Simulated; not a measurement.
Reaction: C2H3ClF2 (2-chloro-1,1-difluoroethane, SMILES FC(F)CCl) → C2H3ClF2 (1-chloro-1,1-difluoroethane, SMILES CC(F)(F)Cl)
Each species at its own B3LYP-D3(BJ)/def2-TZVP minimum, one conformer.

Total energies in hartree. Radicals and triplets start from unrestricted determinants; spin-orbit coupling is neglected. Cores are frozen in correlated methods. No relativity.

```tsv
species	HF/cc-pV(T+d)Z	CCSD(T)/cc-pV(T+d)Z	HF/cc-pV(Q+d)Z	CCSD(T)/cc-pV(Q+d)Z	CCSD(T)/cc-pV(D+d)Z	CCSDT(Q)/cc-pV(D+d)Z
1: C2H3ClF2 (SMILES C(F)(CCl)F)	-735.98630	-737.08019	-736.01137	-737.19150	-736.71881	-736.72139
2: C2H3ClF2 (SMILES C(F)(F)(Cl)C)	-735.99068	-737.08825	-736.01561	-737.19942	-736.72749	-736.73004
```

**Question.** Work out the isomerisation energy (0 K, harmonic B3LYP-D3(BJ) zero-point energies) in kcal/mol: take Hartree-Fock from cc-pV(Q+d)Z, extrapolate the CCSD(T) correlation energy as X^-3 (X = 3, 4), and add CCSDT(Q) - CCSD(T) in cc-pV(D+d)Z. The further terms named in the bracket sum to -0.00145 hartree. 1 hartree = 627.51 kcal/mol.

**Answer.** 
Species 1: correlation (64·(-1.18013) - 27·(-1.09389))/37 = -1.24306; step -0.00258; E1 = -736.01137 + (-1.24306) + (-0.00258) = -737.25701
Species 2: correlation (64·(-1.18381) - 27·(-1.09757))/37 = -1.24674; step -0.00255; E2 = -736.01561 + (-1.24674) + (-0.00255) = -737.26490
-1·E1 +1·E2 -0.00145 = -0.00934 hartree = -5.9 kcal/mol.
